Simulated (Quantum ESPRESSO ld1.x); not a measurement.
Cf V, 94 electrons, occupied as [Rn] 5f8.

Method: Dirac Kohn-Sham, BLYP, spin-unpolarised, spherical densities, point nucleus; open shells are shared between the two j in proportion to 2j + 1; computed with ld1.x of Quantum ESPRESSO 7.5.

Energy parts (eV):
| part | energy |
|---|---|
| total | -900901 |
| kinetic | 1150982 |
| electron-nucleus | -2365545 |
| Hartree | 328346 |
| exchange-correlation | -14684 |

Orbitals (lengths in bohr, moments of r in powers of bohr; <r^-3> diverges for s and p1/2):
orbital	occ.	eigenvalue (eV)	<r^2>	<r^-3>	<r>
1s1/2	2	-135511.140	0.0002170	-	0.01237
2s1/2	2	-25970.894	0.003165	-	0.05106
2p1/2	2	-25081.400	0.002150	-	0.04098
2p3/2	4	-19806.955	0.003309	44570	0.05209
3s1/2	2	-6719.761	0.02055	-	0.1334
3p1/2	2	-6317.892	0.01835	-	0.1249
3p3/2	4	-5082.274	0.02440	11370	0.1448
3d3/2	4	-4467.114	0.01816	2037	0.1244
3d5/2	6	-4226.496	0.01974	1506	0.1301
4s1/2	2	-1807.559	0.09405	-	0.2884
4p1/2	2	-1623.678	0.09314	-	0.2858
4p3/2	4	-1291.310	0.1193	3107	0.3240
4d3/2	4	-1005.380	0.1167	529.7	0.3183
4d5/2	6	-945.843	0.1247	380.3	0.3293
4f5/2	6	-569.144	0.1142	97.61	0.3131
4f7/2	8	-552.825	0.1179	90.54	0.3185
5s1/2	2	-447.811	0.3879	-	0.5889
5p1/2	2	-373.144	0.4154	-	0.6081
5p3/2	4	-288.340	0.5317	789.2	0.6882
5d3/2	4	-180.023	0.6463	115.0	0.7546
5d5/2	6	-167.357	0.6936	81.13	0.7817
5f5/2	3.42857	-49.348	1.368	11.60	1.071
5f7/2	4.57143	-47.497	1.438	10.51	1.097
6s1/2	2	-99.416	1.804	-	1.272
6p1/2	2	-76.508	2.189	-	1.398
6p3/2	4	-61.657	2.926	132.6	1.618

The highest occupied level is 5f7/2 at -47.497 eV. Summed over all electrons, <r^2> = 45.52 bohr^2, which gives a Langevin (diamagnetic) susceptibility term of -36.1 x 10^-6 cm^3/mol. For comparison, the ionisation energy in NIST's Atomic Spectra Database is 52 eV (theoretical). In exact Kohn-Sham theory the highest level is minus the ionisation energy, but local and semilocal functionals leave it too shallow, through self-interaction and a potential that decays too fast; potentials with the right tail come closer. The density falls to 0.001 e/bohr^3 at r = 3.25 bohr.

Beside tabulated values, note that spin-unpolarised runs miss the spin-polarisation part of the exchange energy of open shells.

Cost: the calculation behind this took 1 s (wall time) on one thread of Intel Xeon at 2.6 GHz. The host was shared with other jobs.
